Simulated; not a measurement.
Born–Oppenheimer molecular dynamics of AlCl2H4NO (9 atoms, charge 0, multiplicity 1). It starts from a rough guess of a transition structure, not a stationary point.

Level of theory: UKS B3LYP/6-31G.

| Quantity | Value |
| --- | --- |
| ensemble | NVE (velocity Verlet) |
| time step | 0.5 fs |
| steps asked | 150 |
| starting velocities drawn for | 100 K |
| seed | 415547 |

Frames 2.5 fs apart, positions in Å, forces in eV/Å.

Velocities at 0.0 fs (Å/ps):

```
Al 0.85 -3.12 -1.16
N -1.45 -2.18 -2.49
Cl -0.53 2.66 0.22
Cl 0.61 -0.02 1.53
H -0.22 -6.00 -5.24
O -0.79 1.94 2.37
H 12.55 -1.92 -18.32
H 3.01 -3.56 -7.21
H -8.55 1.70 -3.15
```

```xyz
9
Properties=species:S:1:pos:R:3:forces:R:3 time_fs=0.0 energy_less_start_eV=0.000 T=100
Al -0.449 -1.089 0.177 2.63 5.01 -1.30
N -0.613 1.133 -0.033 1.85 -2.75 -0.28
Cl -1.271 -2.037 -1.399 -1.40 -1.61 -2.34
Cl -0.339 -1.556 2.143 0.08 -0.88 2.98
H 0.607 0.657 -0.326 -0.46 1.11 -0.16
O 1.458 -0.282 -0.507 -3.19 -0.54 0.29
H -1.031 1.576 -0.837 -0.37 -0.12 -0.35
H -0.593 1.781 0.740 -0.17 -0.07 0.53
H 2.231 -0.183 0.042 1.02 -0.15 0.64
9
Properties=species:S:1:pos:R:3:forces:R:3 time_fs=2.5 energy_less_start_eV=-0.111 T=222
Al -0.444 -1.091 0.173 2.77 4.98 -1.03
N -0.613 1.122 -0.041 1.59 -2.20 -1.03
Cl -1.274 -2.031 -1.401 -1.44 -1.65 -2.39
Cl -0.338 -1.557 2.150 0.05 -0.82 2.75
H 0.593 0.675 -0.342 -0.54 1.05 0.07
O 1.450 -0.279 -0.501 -2.31 -0.59 0.70
H -1.008 1.565 -0.884 -0.11 -0.41 0.58
H -0.591 1.771 0.738 -0.24 -0.13 0.23
H 2.241 -0.183 0.054 0.24 -0.23 0.11
9
Properties=species:S:1:pos:R:3:forces:R:3 time_fs=5.0 energy_less_start_eV=-0.431 T=577
Al -0.433 -1.082 0.166 3.10 4.66 -0.84
N -0.606 1.101 -0.052 1.71 -1.39 -0.55
Cl -1.279 -2.029 -1.407 -1.40 -1.54 -2.22
Cl -0.336 -1.559 2.161 -0.03 -0.71 2.35
H 0.545 0.755 -0.353 -0.83 0.80 0.40
O 1.433 -0.277 -0.491 -0.81 -0.67 1.45
H -0.994 1.531 -0.902 -0.34 -0.24 0.57
H -0.603 1.752 0.748 -0.29 -0.52 -0.42
H 2.264 -0.197 0.071 -1.09 -0.38 -0.75
9
Properties=species:S:1:pos:R:3:forces:R:3 time_fs=7.5 energy_less_start_eV=-0.958 T=1156
Al -0.415 -1.063 0.158 3.53 4.03 -0.82
N -0.591 1.075 -0.066 0.88 -0.81 0.08
Cl -1.286 -2.029 -1.416 -1.29 -1.31 -1.83
Cl -0.334 -1.562 2.176 -0.14 -0.56 1.84
H 0.452 0.881 -0.343 -0.09 0.24 0.30
O 1.413 -0.278 -0.477 -1.58 -1.06 0.80
H -1.002 1.485 -0.890 -0.88 0.13 -0.17
H -0.634 1.706 0.738 -0.35 -0.28 -0.11
H 2.233 -0.234 0.052 -0.07 -0.38 -0.10
9
Properties=species:S:1:pos:R:3:forces:R:3 time_fs=10.0 energy_less_start_eV=-1.235 T=1466
Al -0.389 -1.035 0.147 3.67 3.28 -0.86
N -0.575 1.045 -0.080 -3.18 0.13 0.28
Cl -1.296 -2.032 -1.428 -1.08 -1.00 -1.30
Cl -0.333 -1.567 2.194 -0.23 -0.39 1.26
H 0.371 1.021 -0.320 3.28 -0.29 -0.75
O 1.386 -0.283 -0.460 -2.49 -1.22 0.18
H -1.059 1.442 -0.882 -0.63 -0.17 0.09
H -0.685 1.643 0.723 -0.51 0.11 0.56
H 2.200 -0.293 0.028 1.16 -0.44 0.55
9
Properties=species:S:1:pos:R:3:forces:R:3 time_fs=12.5 energy_less_start_eV=-1.735 T=2014
Al -0.354 -0.999 0.135 3.09 2.37 -0.78
N -0.569 1.015 -0.092 -1.39 1.37 -0.19
Cl -1.307 -2.036 -1.443 -0.79 -0.66 -0.73
Cl -0.332 -1.572 2.214 -0.25 -0.21 0.65
H 0.442 1.146 -0.331 -0.09 -0.65 -0.15
O 1.352 -0.293 -0.442 0.09 -1.13 1.15
H -1.150 1.389 -0.869 0.20 -0.48 0.49
H -0.766 1.583 0.736 -0.27 -0.24 0.12
H 2.219 -0.378 0.026 -0.59 -0.36 -0.55
9
Properties=species:S:1:pos:R:3:forces:R:3 time_fs=15.0 energy_less_start_eV=-1.799 T=2088
Al -0.313 -0.958 0.121 1.90 1.03 -0.51
N -0.570 0.992 -0.105 -0.13 2.38 0.46
Cl -1.320 -2.041 -1.458 -0.46 -0.31 -0.19
Cl -0.331 -1.577 2.235 -0.23 -0.03 0.06
H 0.517 1.230 -0.353 -2.67 -1.25 0.39
O 1.317 -0.307 -0.420 1.83 -0.99 1.19
H -1.233 1.310 -0.831 0.46 -0.23 -0.03
H -0.860 1.510 0.755 0.38 -0.48 -0.51
H 2.209 -0.484 -0.004 -1.07 -0.13 -0.85
9
Properties=species:S:1:pos:R:3:forces:R:3 time_fs=17.5 energy_less_start_eV=-1.971 T=2275
Al -0.268 -0.915 0.106 0.11 -0.81 0.00
N -0.572 0.978 -0.117 -1.37 1.76 0.92
Cl -1.333 -2.046 -1.474 -0.17 0.04 0.26
Cl -0.331 -1.582 2.257 -0.21 0.16 -0.45
H 0.448 1.245 -0.355 -1.77 -0.58 0.19
O 1.289 -0.324 -0.393 1.64 -0.42 0.18
H -1.290 1.218 -0.796 0.31 0.14 -0.76
H -0.934 1.411 0.749 0.68 0.04 -0.10
H 2.149 -0.600 -0.080 0.76 -0.33 -0.24
9
Properties=species:S:1:pos:R:3:forces:R:3 time_fs=20.0 energy_less_start_eV=-1.655 T=1928
Al -0.223 -0.874 0.091 -2.49 -2.89 0.86
N -0.582 0.971 -0.124 -6.53 -0.33 1.16
Cl -1.347 -2.052 -1.490 0.09 0.33 0.60
Cl -0.331 -1.588 2.277 -0.19 0.34 -0.86
H 0.300 1.234 -0.352 3.53 1.58 -1.06
O 1.268 -0.343 -0.366 4.14 -0.08 -0.41
H -1.327 1.133 -0.801 0.45 0.28 -0.62
H -0.970 1.316 0.740 0.42 0.76 0.71
H 2.123 -0.733 -0.175 0.58 0.00 -0.38
9
Properties=species:S:1:pos:R:3:forces:R:3 time_fs=22.5 energy_less_start_eV=-1.450 T=1698
Al -0.183 -0.839 0.078 -5.40 -4.44 1.83
N -0.616 0.964 -0.127 -2.54 0.69 -0.05
Cl -1.360 -2.057 -1.505 0.33 0.56 0.80
Cl -0.332 -1.592 2.297 -0.16 0.47 -1.16
H 0.305 1.298 -0.398 0.11 0.48 0.05
O 1.263 -0.363 -0.340 8.32 -0.27 -1.31
H -1.339 1.066 -0.842 0.18 0.47 -0.12
H -0.981 1.264 0.766 0.13 0.96 0.31
H 2.124 -0.862 -0.291 -0.99 1.07 -0.37
9
Properties=species:S:1:pos:R:3:forces:R:3 time_fs=25.0 energy_less_start_eV=-1.130 T=1349
Al -0.155 -0.814 0.069 -6.69 -4.85 2.31
N -0.661 0.960 -0.130 1.16 2.25 -0.26
Cl -1.373 -2.061 -1.518 0.51 0.72 0.92
Cl -0.333 -1.596 2.314 -0.13 0.57 -1.35
H 0.331 1.391 -0.444 -2.80 -1.05 1.09
O 1.288 -0.383 -0.319 8.12 0.41 -2.01
H -1.340 1.026 -0.890 -0.26 0.60 0.30
H -0.983 1.266 0.806 -0.03 0.66 -0.91
H 2.080 -0.934 -0.428 0.12 0.70 -0.07
9
Properties=species:S:1:pos:R:3:forces:R:3 time_fs=27.5 energy_less_start_eV=-1.443 T=1692
Al -0.142 -0.800 0.065 -5.48 -4.42 2.14
N -0.703 0.965 -0.134 0.73 1.89 -0.14
Cl -1.386 -2.064 -1.530 0.63 0.84 0.99
Cl -0.334 -1.599 2.329 -0.13 0.64 -1.49
H 0.208 1.430 -0.431 -1.23 -0.61 0.57
O 1.342 -0.402 -0.306 5.01 1.01 -1.54
H -1.356 1.021 -0.920 -0.48 0.47 0.61
H -0.989 1.309 0.799 -0.49 0.39 -0.89
H 2.046 -0.968 -0.573 1.45 -0.22 -0.25
```

Of the whole run (45 fs, mean temperature of the second half 1734 K): The conserved energy stayed within 0.52 meV per atom of its start (net change 0.07 meV per atom), so the integration is sound. The system heated up, since it started high on the potential surface and ran downhill. The run was cut off by its time limit. A run of 0.045 ps of so small a system gives no equilibrium averages. The orbitals stay closed-shell, which can raise the energy where a bond breaks towards radicals; this wasn't checked here. Limits of this set-up: no polarisation functions.

Time of the run: 15 min on 1 CPU thread of a shared host.
